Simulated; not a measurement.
The numbers below are computed, except where a source is named.
Species: neutral roentgenium. Configuration: [Rn] 5f14 6d10 7s1 (a chosen configuration; the ground configuration is not known).

Code: a radial shooting solver on a logarithmic mesh with Libxc functionals. Model: Dirac Kohn-Sham, PBE, spin-unpolarised, spherical densities, finite nucleus; Fermi nuclear charge, rms radius 6.05 fm (estimated from 0.836 A^(1/3) + 0.57 fm).

Energy parts (eV):
part                       energy
total                 -1257095.07
kinetic                1775741.53
electron-nucleus      -3464372.86
Hartree                 450322.10
exchange-correlation    -18785.84

Orbitals (lengths in bohr, moments of r in powers of bohr; <r^-3> diverges for s and p1/2):
orbital  occ.  eigenvalue (eV)  <r^-3>      <r^2>       <r^4>       <r>  small-component weight
1s1/2       2        -186712.0       -  0.0001456   6.627e-08  0.009997                2.01e-01
2s1/2       2        -37754.80       -   0.002070   7.993e-06   0.04099                4.95e-02
2p1/2       2        -36794.19       -   0.001336   4.174e-06   0.03187                5.02e-02
2p3/2       4        -26495.29   71560   0.002484  0.00001222   0.04508                3.81e-02
3s1/2       2        -10079.55       -    0.01367   0.0002878    0.1085                1.74e-02
3p1/2       2        -9603.928       -    0.01193   0.0002320    0.1003                1.75e-02
3p3/2       4        -7120.267   19360    0.01790   0.0005028    0.1239                1.39e-02
3d3/2       4        -6367.424    3507    0.01311   0.0003030    0.1056                1.38e-02
3d5/2       6        -5937.956    2352    0.01463   0.0003688    0.1120                1.30e-02
4s1/2       2        -2855.482       -    0.06154    0.005420    0.2330                6.76e-03
4p1/2       2        -2622.200       -    0.05968    0.005220    0.2284                6.69e-03
4p3/2       4        -1917.696    5652    0.08383     0.01015    0.2715                5.30e-03
4d3/2       4        -1552.809   999.4    0.07971    0.009653    0.2630                5.07e-03
4d5/2       6        -1437.859   646.1    0.08661     0.01134    0.2745                4.79e-03
4f5/2       6        -958.7030   175.2    0.07446    0.009365    0.2539                4.43e-03
4f7/2       8        -925.0312   158.9    0.07750     0.01009    0.2593                4.31e-03
5s1/2       2        -726.9441       -     0.2392     0.07947    0.4622                2.54e-03
5p1/2       2        -623.1160       -     0.2484     0.08696    0.4700                2.43e-03
5p3/2       4        -423.3692    1594     0.3461      0.1687    0.5552                1.87e-03
5d3/2       4        -271.6525   253.5     0.3929      0.2264    0.5888                1.63e-03
5d5/2       6        -243.2097   160.3     0.4280      0.2690    0.6146                1.52e-03
5f5/2       6         -65.5155   31.43     0.6101      0.6319    0.7233                1.08e-03
5f7/2       8         -59.6926   27.94     0.6410      0.7021    0.7411                1.04e-03
6s1/2       2        -124.7342       -      1.016       1.452    0.9544                7.35e-04
6p1/2       2         -88.0739       -      1.172       1.982     1.023                6.40e-04
6p3/2       4         -48.1560   293.5      1.801       4.800     1.266                4.21e-04
6d3/2       4          -8.1692   25.98      3.648       24.90     1.761                2.18e-04
6d5/2       6          -5.4457   14.49      4.511       40.70     1.944                1.80e-04
7s1/2       1          -8.3909       -      7.573       92.75     2.577                9.51e-05
7p1/2       0          -2.3586       -      15.02       427.1     3.562                4.65e-05

The highest occupied level is 6d5/2 at -5.446 eV. The electron density at the nucleus is 3.199e+07 e/bohr^3.

The run behind this took 0.29 s of wall time on one thread (processor not recorded).
